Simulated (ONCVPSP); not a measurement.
PBEsol ONCV dataset for Po, scalar-relativistic all-electron reference.

- Element: Po (Z = 84)
- Generator: ONCVPSP 4.0.1
- Type: optimised norm-conserving Vanderbilt (ONCV)
- Functional: PBEsol
- Relativity: scalar-relativistic
- Frozen core: [Xe] 4f14 5d10
- Valence charge: 6
- Reference configuration: 6s2 6p4
- Partial waves: 6s: rc 1.45 bohr, ncon 3, nbas 6, qcut 3.8 1/bohr, local; 6p: rc 2.40 bohr, ncon 4, nbas 8, qcut 3.7 1/bohr, 2 projectors, debl 2.7 Ha
- Local potential: the s channel
- Core correction: Teter function, fcfact 4.75, rcfact 1.15

Question: Estimate the cutoffs (Ha) at which the residual kinetic energy of the hardest occupied pseudo-wave falls to 1 and 0.1 mHa per electron.

Answer: 51 Ha and 70 Ha.

Question: Does the potential have ghost states?

Answer: No bound ghost flagged; no localised positive-energy state flagged.

Question: Which valence shell sets the plane-wave cutoff?

Answer: 6s: 51 Ha for 1 mHa per electron, against 6 Ha for 6p.

Question: Tests: 6s2 6p3; 6s2 6p2; 6s2 6p1; 6s2 6p3.5. Which has the largest error in its energy relative to the reference configuration, and how large is it?

Answer: 6s2 6p1, with -101 meV (all-electron minus pseudo) on +51.87 eV.

Timing: the ONCVPSP run behind this took 3 s of wall time on one thread (processor not recorded).
